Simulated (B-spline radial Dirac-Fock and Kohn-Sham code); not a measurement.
Method: a relativistic independent-particle model: LDA orbitals of the hole state, radiative multipoles to third order, Auger rates from the Coulomb interaction with a continuum orbital, Dirac-Fock energies. Computed with a radial finite-basis atomic code. Free neutral atoms.

Question: Order these holes by natural width, smallest first.
A. Rf L2 (2p1/2)
B. Fe L2 (2p1/2)
C. Ge M5 (3d5/2)
D. Np K (1s)
E. Sn L2 (2p1/2)

Answer: C (0.0250 eV), B (0.416 eV), E (2.66 eV), A (13.5 eV), D (97.0 eV).
